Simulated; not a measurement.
**Match the barriers**

Saddle point of C2H7BO, singlet (C₂H₇BO ([BH2][O][CH2][CH3]) → BH₃O ([BH2][OH]) + C₂H₄ (C=C); bonds formed: O2–H5; bonds broken: O2–C3, C4–H5), PBE0-D4/def2-TZVP structure:

B1  (-1.290, 1.366, -1.079)
O2  (-0.541, 0.585, -0.315)
C3  (0.796, -0.956, -0.124)
C4  (0.786, -0.745, 1.254)
H5  (-0.059, 0.191, 0.879)
H6  (-1.962, 2.232, -0.574)
H7  (-1.297, 1.207, -2.276)
H8  (0.149, -1.686, -0.593)
H9  (1.540, -0.500, -0.764)
H10  (0.241, -1.442, 1.882)
H11  (1.638, -0.252, 1.710)
(Å)

Program: an electronic-structure code. Basis: def2-TZVPP, with def2-QZVPP for the basis limit. Cores are frozen in the correlated methods. Extrapolation: Hartree–Fock as exp(−7.88 √X), correlation as X^−2.97. Four methods, as single points on the PBE0-D4 structures, gave these electronic barriers from the start structure: 58.65, 63.10, 74.37, 84.66 kcal/mol.

Q: The methods were, in alphabetical order, BHLYP-D4, HF, r2SCAN-D4, SPW92. Which gave which? (Judge from chemistry; the calculation decides.)

A: By the calculation: SPW92 58.65; r2SCAN-D4 63.10; BHLYP-D4 74.37; HF 84.66 kcal/mol. For comparison, CCSD(T) at an estimated basis limit (MP2 extrapolated from triple and quadruple zeta, plus CCSD(T) − MP2 in triple zeta) gives 70.20 kcal/mol.

No T1 diagnostic of these runs exceeds 0.024.

Labels in which every atom is bracketed show which atoms are joined, not bond orders.

For scale, one of the runs: CCSD(T)/def2-TZVPP, 222 basis functions (an equivalent command: `dft run in.yaml --threads 4`). Hardware: 4 CPU threads, shared host. Wall time 68 s; peak host memory 3.7 GiB.
